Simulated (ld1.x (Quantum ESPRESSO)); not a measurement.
Ac (Z = 89) PAW: all-electron and pseudo phase curves

actinium, PAW, made with ld1.x (Quantum ESPRESSO) 7.5 (LDA (PZ), scalar-relativistic). Core [Xe] 4f14 5d10, reference 5f0 6s2 6p6 6d1 7s1 7p0 (charge +1). Waves: 6s (bound): rcut 2.15, rcutus 2.45 bohr; 7s (bound): rcut 2.15, rcutus 2.45 bohr; 6p (bound): rcut 3.05, rcutus 3.95 bohr; 7p (bound, empty): rcut 3.05, rcutus 3.95 bohr; 6d (bound): rcut 3.50, rcutus 4.30 bohr; 6d channel at 0.05 Ry: rcut 3.50, rcutus 4.30 bohr; 5f (bound, empty): rcut 1.60, rcutus 1.80 bohr; 5f channel at 0.6 Ry: rcut 1.60, rcutus 1.80 bohr. Local part: all-electron potential smoothed inside 4.10 bohr (lloc = -1). Core correction: Bessel-smoothed model core, default radius (core density twice the valence density). Augmentation charge: GAUSS, radius 1.50 bohr.

The phase is arctan(r·u′/u) with u = r·R(r), unwrapped; energies in Ry, scanned from -5 to 5 Ry. A pole is an energy at which the radial function vanishes at the test radius. The pseudo phase is shifted by a multiple of π to meet the all-electron one at the reference energy, and phase errors are pseudo minus all-electron; the curves can meet again beyond the range given. Levels narrower than the energy grid can be missing from the lists of poles. n/a: not evaluated, since a narrow level or a reset projector energy made the automatic matching unsafe.

| channel | radius (bohr) | reference energy (Ry) | poles, all-electron | poles, pseudo | unbroken range about the reference energy with phases within 0.05 rad | phase error 1 Ry above the reference energy (rad) |
| --- | --- | --- | --- | --- | --- | --- |
| s | 4.68 | -0.66 | -0.22, 2.62 | -0.21, 2.98 | n/a | n/a |
| p | 4.68 | -0.39 | -1.90, 0.49, 3.61 | -1.90, 0.52, 4.91 | below 1.3 | +0.009 |
| d | 4.68 | -0.56 | -0.40, 1.73 | -0.40, 1.87 | below 2.4 | +0.010 |
| f | 4.68 | -0.43 | -0.40, 1.14, 3.72 | -0.40, 1.15, 4.32 | below 1.9 | +0.000 |

Phases in the p channel:

```csv
E (Ry),all-electron,pseudo
-5.00,1.468,1.468
-4.48,1.461,1.461
-3.96,1.453,1.453
-3.44,1.442,1.442
-2.92,1.427,1.427
-2.40,1.403,1.404
-1.88,-1.677,-1.677
-1.36,-1.811,-1.810
-0.84,-1.975,-1.975
-0.32,-3.591,-3.591
0.20,-4.612,-4.607
0.72,-4.766,-4.755
1.24,-4.900,-4.858
1.76,-5.506,-5.061
2.28,-7.553,-6.576
2.80,-7.757,-7.585
3.32,-7.827,-7.733
3.84,-7.873,-7.792
4.36,-7.920,-7.827
4.88,-7.995,-7.853
```

Timing: the run behind this needed 3.1 s of wall time on one thread (processor not recorded).
